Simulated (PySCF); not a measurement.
## What settings do to a single point of Lu(HCS2)3

The sound run of Lu(HCS2)3 (singlet in the valence; each metal's 4f electrons, 14 of them, lie in its core potential, out of spins and levels) uses PySCF 2.14.0, RKS PBE0, Lu lcecp-1-SVP with ECP60, S def2-SVP, C def2-SVP, H def2-SVP; non-relativistic Hamiltonian with scalar-relativistic core potentials where named; density fitting; no spin-orbit coupling, grid (50, 194), threshold 1e-8 Eh and 55 cycles, at the relaxed geometry:

```xyz
13

Lu    0.0000    0.0000    0.0000
S     2.2723   -0.6778    1.3508
S     2.2723    0.6778   -1.3508
C     3.0149    0.0000    0.0000
H     4.1171    0.0000    0.0000
S    -0.5492    2.3068    1.3508
S    -1.7231    1.6290   -1.3508
C    -1.5074    2.6110    0.0000
H    -2.0585    3.5656    0.0000
S    -1.7231   -1.6290    1.3508
S    -0.5492   -2.3068   -1.3508
C    -1.5075   -2.6110    0.0000
H    -2.0586   -3.5655    0.0000
```

There Lu1 has a Mulliken charge of 1.02 e and the dipole about the centre of mass is 0.00 D. Each run below changes one thing and starts from free metal ions and neutral atoms unless it says otherwise; with 55 cycles, smearing, a level shift and second-order steps follow where DIIS fails, and their cycles count. Energy shifts count from the sound run. On f atoms grids over 110 angular points are at least (60, 302).

```tsv
change	outcome	cycles	energy shift (eV)	largest force component (eV/Å)	charge on Lu1 (e)	dipole about the centre of mass (D)
S2 put 1.1 Å from Lu1, limit 83 cycles	converged	14	90.44	296.00	-0.79	1.57
```

(1) One further run converged with energy shift (eV) 0.10, largest force component (eV/Å) 0.06, charge on Lu1 (e) 1.02, dipole about the centre of mass (D) 0.01. Which change was it?
A. threshold 0.001
B. start from the bare core Hamiltonian, limit 84 cycles
C. grid (30, 86)

(2) And the other changes listed?

Unsound on purpose, so not properties of the compound: S2 put 1.1 Å from Lu1, limit 83 cycles.

Forces carry noise of the integration grid, about 0.01 to 0.03 eV/Å.

An lcecp potential fixes the number of 4f electrons, so in runs with it no electron can move into or out of that shell.

Answers

(1) C.

(2) 
```tsv
change	outcome	cycles	energy shift (eV)	largest force component (eV/Å)	charge on Lu1 (e)	dipole about the centre of mass (D)
start from the bare core Hamiltonian, limit 84 cycles	converged	17	0.0000	0.03	1.02	0.00
threshold 0.001	converged	6	0.0000	0.02	1.02	0.00
```

Time and hardware: 6 timed runs behind this (inputs of 13 atoms) needed 21 s to 4.4 min of wall time each (median 31 s), on 4 threads of Arm Neoverse N1. The hosts were shared, so the times are rough.
